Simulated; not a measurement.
The numbers below are computed, except where a source is named.
Minus the highest occupied eigenvalue as an estimate of the ionisation energy, Ir to Ir19+. The LB94 potential has the -1/r tail that LDA and GGA lack but no energy functional. Level of theory: Dirac Kohn-Sham, LB94 model potential, spin-unpolarised, spherical densities, finite nucleus; open shells fill j = l - 1/2 first; Fermi nuclear charge, rms radius 5.4032 fm (a radial shooting solver on a logarithmic mesh with Libxc functionals).

| species | configuration | HOMO | -e(HOMO) (eV) | <r> (bohr) | IE, NIST (eV) | kind |
|---|---|---|---|---|---|---|
| Ir | [Xe] 4f14 5d7 6s2 | 6s1/2 | 10.844 | 2.79 | 8.967 | exp. |
| Ir+ | [Xe] 4f14 5d7 6s1 | 6s1/2 | 19.090 | 2.61 | 17.0 | semi-emp. |
| Ir2+ | [Xe] 4f14 5d7 | 5d5/2 | 30.819 | 1.63 | 28 | theory |
| Ir3+ | [Xe] 4f14 5d6 | 5d5/2 | 43.879 | 1.56 | 40 | theory |
| Ir4+ | [Xe] 4f14 5d5 | 5d5/2 | 57.971 | 1.49 | 57 | theory |
| Ir5+ | [Xe] 4f14 5d4 | 5d3/2 | 74.733 | 1.41 | 72 | theory |
| Ir6+ | [Xe] 4f14 5d3 | 5d3/2 | 90.829 | 1.36 | 89 | theory |
| Ir7+ | [Xe] 4f14 5d2 | 5d3/2 | 107.69 | 1.32 | 105 | theory |
| Ir8+ | [Xe] 4f14 5d1 | 5d3/2 | 125.29 | 1.29 | 123 | semi-emp. |
| Ir9+ | [Xe] 4f14 | 5p3/2 | 194.98 | 1.08 | 195 | semi-emp. |
| Ir10+ | [Kr] 4d10 4f14 5s2 5p5 | 5p3/2 | 216.23 | 1.06 | 217 | theory |
| Ir11+ | [Kr] 4d10 4f14 5s2 5p4 | 5p3/2 | 237.97 | 1.05 | 240 | theory |
| Ir12+ | [Kr] 4d10 4f14 5s2 5p3 | 5p3/2 | 260.22 | 1.03 | 264 | theory |
| Ir13+ | [Kr] 4d10 4f14 5s2 5p2 | 5p1/2 | 301.74 | 0.954 | 303 | theory |
| Ir14+ | [Kr] 4d10 4f14 5s2 5p1 | 5p1/2 | 326.20 | 0.942 | 329 | theory |
| Ir15+ | [Kr] 4d10 4f14 5s2 | 4f7/2 | 372.03 | 0.512 | 356 | theory |
| Ir16+ | [Kr] 4d10 4f13 5s2 | 4f7/2 | 411.08 | 0.501 | 407 | theory |
| Ir17+ | [Kr] 4d10 4f12 5s2 | 5s1/2 | 449.05 | 0.861 | 445 | theory |
| Ir18+ | [Kr] 4d10 4f12 5s1 | 5s1/2 | 476.56 | 0.852 | 472 | theory |
| Ir19+ | [Kr] 4d10 4f12 | 4f7/2 | 514.93 | 0.486 | 510 | theory |

Reference values: NIST Atomic Spectra Database (exp. = measured, semi-emp. = semi-empirical, theory = theoretical value adopted there). Spin polarisation and multiplet splitting are left out.

Beside tabulated values, note that spin-unpolarised runs miss the spin-polarisation part of the exchange energy of open shells.

Cost: 20 timed runs behind this took 0.12 to 2.8 s of wall time each (median 0.15 s), on one thread (processor not recorded).
